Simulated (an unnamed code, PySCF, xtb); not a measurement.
Gas-phase reaction R1 → P1 + P2, each structure at its B3LYP-D3(BJ)/def2-SVP stationary point, reached from a drawn start (curvature not checked).
R1, C5H14AgN3Si2 (SMILES Cn1ccn(C)[c]1=[Ag][N]([SiH3])[SiH3]) (charge 0, multiplicity 1):
```xyz
25

Ag    -0.0115     0.0378    -0.7691
C      0.0179     0.0274     1.3084
C     -2.4344     0.1367     1.7358
N     -1.0433     0.0688     2.1561
C     -0.6301     0.0356     3.4783
C      0.7297    -0.0277     3.4575
N      1.1038    -0.0308     2.1233
C      2.4818    -0.0903     1.6608
H     -2.9824    -0.7537     2.0782
H     -2.4653     0.1788     0.6401
H     -2.9132     1.0386     2.1447
H     -1.3282     0.0605     4.3104
H      1.4521    -0.0689     4.2679
H      3.0528     0.7651     2.0510
H      2.4831    -0.0528     0.5645
H      2.9568    -1.0262     1.9904
N     -0.0343     0.0840    -2.8347
Si     1.4760    -0.1336    -3.6232
Si    -1.5778     0.0781    -3.5878
H      1.4543     0.3771    -5.0356
H      1.9498    -1.5609    -3.7067
H      2.5777     0.5943    -2.9046
H     -2.2514    -1.2678    -3.6448
H     -2.5486     0.9612    -2.8547
H     -1.5151     0.5688    -5.0061
```
P1: AgH6NSi2 (SMILES [SiH3][N]([SiH3])[Ag]), charge 0, multiplicity 1.
P2, C5H8N2 (SMILES CN1[C]N(C)C=C1) (charge 0, multiplicity 1):
```xyz
15

C      0.000    -0.005    -0.979
C     -2.433     0.208    -0.568
N     -1.060     0.091    -0.120
C     -0.677     0.064     1.216
C      0.678    -0.053     1.216
N      1.059    -0.093    -0.120
C      2.432    -0.212    -0.568
H     -3.042    -0.634    -0.200
H     -2.428     0.198    -1.664
H     -2.885     1.150    -0.216
H     -1.384     0.128     2.041
H      1.385    -0.111     2.041
H      3.039     0.638    -0.216
H      2.426    -0.221    -1.664
H      2.888    -1.146    -0.200
```

```
level                                                reaction energy (eV)
---------------------------------------------------  --------------------
GFN1-xTB                                                            1.634
HF/def2-SVP                                                         1.593
HF/def2-QZVPP                                                       1.510
SVWN5/def2-TZVPP                                                    3.167
PBE/def2-TZVPP                                                      2.493
PBE-D3(BJ)/def2-TZVPP                                               2.642
BLYP/def2-TZVPP                                                     2.209
BLYP-D3(BJ)/def2-TZVPP                                              2.522
BLYP-D4/def2-TZVPP                                                  2.536
r2SCAN-D3(BJ)/def2-TZVPP                                            2.715
B3LYP-D3(BJ)/def2-TZVPP                                             2.497
B3LYP-D4/def2-TZVPP                                                 2.497
PBE0-D3(BJ)/def2-TZVPP                                              2.558
M06-2X/def2-TZVPP                                                   2.140
wB97X-V/def2-TZVPP                                                  2.462
MP2/def2-QZVPP                                                      2.660
MP2/CBS(def2-TZVPP, def2-QZVPP)                                     2.696
SCS-MP2/def2-QZVPP                                                  2.425
CCSD/def2-SVP                                                       2.310
MP2/CBS(def2-TZVPP, def2-QZVPP) + ΔCCSD(T)/def2-SVP                 2.523
```

P less R. No zero-point or thermal terms; singlets are restricted closed shells; no spin–orbit coupling. One arrangement of each flexible species, with no search for the lowest. The spin states of the d-block species are the ones drawn and need not be the lowest.

Cores are frozen in the correlated methods. CBS(a, b) extrapolates the correlation energy as X⁻³ and adds the Hartree–Fock energy of set b.

Codes used: unnamed code; PySCF for M06-2X and the D3/D4 terms; xtb for the GFN methods. No computed number here is a measurement. Elements past Kr take the def2 small-core potentials, without spin–orbit coupling.
